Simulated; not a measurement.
Values are calculated unless marked as measured or tabulated.
Bi4+, configuration [Kr] 4d10 4f14 5s2 5p5.5 5d10 6s1 6p0.5 (fractional occupations, a model configuration). Level of theory: scalar-relativistic Kohn-Sham, LDA (Slater exchange, Perdew-Wang correlation), spin-polarised, spherical densities, finite nucleus; open shells are filled with parallel spins first (spin-orbit coupling, left out, can overturn this in heavy ions); Fermi nuclear charge, rms radius 5.5211 fm (a radial shooting solver on a logarithmic mesh with Libxc functionals).

Local quantities along the radius. ELF = 1/(1 + alpha^2) is the electron localisation function; alpha = (tau - tau_W)/tau_unif compares the Pauli kinetic energy density with that of the uniform gas (summed over spins); r v_xc is r times the local exchange-correlation potential of spin up (hartree bohr). tau is taken from the large components.

r (bohr),ELF,alpha,r v_xc
0.0011,0.999,0.02301,-0.1080
0.001479,0.999,0.02578,-0.1366
0.001988,0.999,0.03009,-0.1715
0.002673,0.999,0.03703,-0.2132
0.003622,0.998,0.04915,-0.2630
0.00487,0.995,0.07059,-0.3168
0.006548,0.987,0.1129,-0.3730
0.008803,0.960,0.2047,-0.4266
0.01193,0.845,0.4285,-0.4732
0.01604,0.553,0.8988,-0.5103
0.02157,0.339,1.395,-0.5573
0.02923,0.442,1.124,-0.6474
0.0393,0.687,0.6756,-0.7683
0.05283,0.723,0.6195,-0.8651
0.07103,0.468,1.066,-0.9076
0.09627,0.383,1.268,-0.9889
0.1294,0.667,0.7072,-1.151
0.174,0.626,0.7730,-1.206
0.234,0.289,1.567,-1.179
0.3171,0.610,0.7996,-1.370
0.4263,0.690,0.6695,-1.449
0.5731,0.369,1.308,-1.291
0.7706,0.446,1.115,-1.255
1.044,0.665,0.7102,-1.270
1.404,0.498,1.005,-1.141
1.888,0.318,1.464,-0.9538
2.558,0.276,1.618,-0.7247
3.44,0.121,2.693,-0.4553
4.625,0.007,12.28,-0.2124
6.218,0.000,156.3,-0.06510

On this mesh the ELF has minima near r = 0.022, 0.083, 0.23, 0.67 bohr, which separate the shells, and maxima near 0.045 (0.74), 0.15 (0.71), 0.37 (0.71), 1.0 (0.66).

Self-consistent cycle (total energy in hartree, residual of the potential): 1: -21468.62870, 3e+01; 2: -21499.73439, 1e+01; 3: -21507.65945, 1e+00; 4: -21507.49449, 1e+00; 5: -21507.57976, 3e-02; 6: -21507.58348, 2e-02; 7: -21507.58351, 1e-02; 8: -21507.58356, 2e-03; 9: -21507.58357, 3e-05; 10: -21507.58357, 2e-05; 11: -21507.58357, 1e-05; 12: -21507.58357, 5e-07; 13: -21507.58357, 2e-08; 14: -21507.58357, 5e-09.

The run behind this took 0.37 s of wall time on one thread of Arm Neoverse N1. The host was shared with other jobs, which can slow a run.
